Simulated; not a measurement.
Results of a calculation; reference values are marked as such.
Er2+, 66 electrons, occupied as [Xe] 4f11 5f1 (not the ground configuration). Level of theory: scalar-relativistic Kohn-Sham, Wu-Cohen GGA, spin-polarised, spherical densities, finite nucleus; open shells are filled with parallel spins first (spin-orbit coupling, left out, can overturn this in heavy ions); Fermi nuclear charge, rms radius 5.2516 fm (a radial shooting solver on a logarithmic mesh with Libxc functionals).

Unscreened Slater integrals over Kohn-Sham orbitals (eV). They are taken over the spin-up orbitals.

integral,value
"F0(5f,5f)",4.3023
"F2(5f,5f)",2.3902
"F4(5f,5f)",1.5994
"F6(5f,5f)",1.1849
"F0(5f,4f)",5.4773
"F2(5f,4f)",0.30616
"F4(5f,4f)",0.089191
"F6(5f,4f)",0.051816
"G0(5f,4f)",0.093364
"G2(5f,4f)",0.082875
"G4(5f,4f)",0.057458
"G6(5f,4f)",0.042649
"F0(5f,5p)",5.4037
"F2(5f,5p)",0.70992
"G2(5f,5p)",0.11771
"G4(5f,5p)",0.082667
"F0(5f,5s)",5.4201
"G3(5f,5s)",0.043183
"F0(4f,4f)",33.359
"F2(4f,4f)",15.687
"F4(4f,4f)",9.8090
"F6(4f,4f)",7.0474
"F0(4f,5p)",20.657
"F2(4f,5p)",6.9856
"G2(4f,5p)",3.5813
"G4(4f,5p)",2.7698
"F0(4f,5s)",23.272
"G3(4f,5s)",4.2493
"F0(5p,5p)",17.160
"F2(5p,5p)",9.2589
"F0(5p,5s)",18.372
"G1(5p,5s)",12.266
"F0(5s,5s)",19.966

Derived for the open shells (J is the average intra-shell exchange parameter used in DFT+U). 4f: F4/F2 = 0.625, F6/F2 = 0.449, J = (286 F2 + 195 F4 + 250 F6)/6435 = 1.268 eV. 5f: F4/F2 = 0.669, F6/F2 = 0.496, J = (286 F2 + 195 F4 + 250 F6)/6435 = 0.2007 eV.

Cost: the run behind this took 0.3 s (wall time) on one thread (processor not recorded).
